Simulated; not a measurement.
## Abstraction of Cl: C2H5Cl2Ga + SiCl3 → C2H5ClGa + SiCl4

Species: C2H5Cl2Ga `C[CH2][Ga]([Cl])[Cl]`, singlet; SiCl3 `Cl[Si](Cl)Cl`, doublet; C2H5ClGa `C[CH2][Ga][Cl]`, doublet; SiCl4 (silicon tetrachloride) `Cl[Si](Cl)(Cl)Cl`, singlet. A radical takes Cl: the energy is the difference in strength between the Ga–Cl bond broken and the Si–Cl bond made.

Shapes, held fixed at every level: PBE0-D4/def2-TZVP. Flexible molecules stand in one conformer, not always the lowest. Programs: an electronic-structure code. Electronic energies: no zero-point or thermal term.

```tsv
level	kind	ΔE (kJ/mol)	less CCSD(T)/def2-TZVPP	core time (sum over the molecules)
SPW92/def2-TZVPP	LDA	-23.5	-7.7	21 s
PBE-D4/def2-TZVPP	GGA	-20.0	-4.2	42 s
r2SCAN-D4/def2-TZVPP	meta-GGA	-16.4	-0.6	93 s
wB97M-V/def2-TZVPP	range-separated hybrid	-32.4	-16.6	3.4 min
CCSD(T)/def2-SVP	coupled cluster or CI	-6.3	+9.5	2.1 min
CCSD/def2-SVP	coupled cluster or CI	-5.9	+9.9	–
CCSD/def2-TZVPP	coupled cluster or CI	-14.7	+1.1	–
CCSD(T)/def2-TZVPP	coupled cluster or CI	-15.8	0.0	59 min
```

The highest level, CCSD(T)/def2-TZVPP, gives ΔE = -15.8 kJ/mol; the levels span -32.4 to -5.9. The column of differences is taken from that level and isn't an error. No measured value is set beside it here. Open shells run unrestricted. Relativity is left out for Ga. Outer-core shells of Ga are correlated in most correlated rows, in sets that cover them unevenly. Core time is wall time times threads, on shared x86 and Arm servers, and rough.

Run times: 27 timed runs behind this (inputs of 4 to 10 atoms) took 1.3 s to 8.9 min of wall time each (median 10 s), on 2 to 4 threads of Arm Neoverse V1 (where recorded). For example: PBE-D4/def2-TZVPP single point (4 runs), 2.4 to 4.4 s each; CCSD(T)/def2-TZVPP single point (4 runs), 32 s to 8.9 min each. Each time covers all that its run computed. Some hosts were shared, so the times are rough. The program was a development build.
